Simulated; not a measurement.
Values are calculated unless marked as measured or tabulated.
Species: Ts. Configuration: [Rn] 5f14 6d10 7s2 7p5 (a chosen configuration; the ground configuration is not known).

Level of theory: scalar-relativistic Kohn-Sham, PBEsol, spin-polarised, spherical densities, point nucleus; open shells are filled with parallel spins first (spin-orbit coupling, left out, can overturn this in heavy ions) (a radial shooting solver on a logarithmic mesh with Libxc functionals).

Energy parts (eV):
| part | energy |
|---|---|
| total | -1446906.10 |
| kinetic | 2072621.96 |
| electron-nucleus | -4002434.04 |
| Hartree | 502940.61 |
| exchange-correlation | -20034.62 |

Orbitals (lengths in bohr, moments of r in powers of bohr; <r^-3> diverges for s and p1/2):
\begin{tabular}{lrrr}
orbital & occ. & eigenvalue (eV) & <r^-3> \\ \hline
1s up & 1 & -220189.5 & - \\
1s down & 1 & -220189.4 & - \\
2s up & 1 & -45951.19 & - \\
2s down & 1 & -45951.18 & - \\
2p up & 3 & -32802.05 & 145100 \\
2p down & 3 & -32802.04 & 145100 \\
3s up & 1 & -12445.05 & - \\
3s down & 1 & -12445.05 & - \\
3p up & 3 & -8971.270 & 38980 \\
3p down & 3 & -8971.263 & 38980 \\
3d up & 5 & -7157.418 & 3161 \\
3d down & 5 & -7157.412 & 3161 \\
4s up & 1 & -3647.071 & - \\
4s down & 1 & -3647.063 & - \\
4p up & 3 & -2530.428 & 11540 \\
4p down & 3 & -2530.420 & 11540 \\
4d up & 5 & -1842.133 & 887.9 \\
4d down & 5 & -1842.124 & 887.9 \\
4f up & 7 & -1227.511 & 208.3 \\
4f down & 7 & -1227.503 & 208.3 \\
5s up & 1 & -1000.303 & - \\
5s down & 1 & -1000.287 & - \\
5p up & 3 & -625.2825 & 3420 \\
5p down & 3 & -625.2677 & 3420 \\
5d up & 5 & -369.9414 & 236.2 \\
5d down & 5 & -369.9232 & 236.2 \\
6s up & 1 & -210.2214 & - \\
6s down & 1 & -210.1822 & - \\
5f up & 7 & -139.7601 & 43.06 \\
5f down & 7 & -139.7359 & 43.06 \\
6p up & 3 & -102.9135 & 775.6 \\
6p down & 3 & -102.8768 & 775.7 \\
6d up & 5 & -31.1106 & 37.20 \\
6d down & 5 & -30.9959 & 37.38 \\
7s up & 1 & -25.4617 & - \\
7s down & 1 & -25.1179 & - \\
7p up & 3 & -6.4194 & 79.25 \\
7p down & 2 & -5.8880 & 79.14 \\
\end{tabular}

The highest occupied level is 7p down at -5.888 eV. Spin moment in Bohr magnetons: 1. The density falls to 0.001 e/bohr^3 at r = 4.85 bohr.

Run time: the calculation behind this needed 0.56 s of wall time on one thread (processor not recorded).
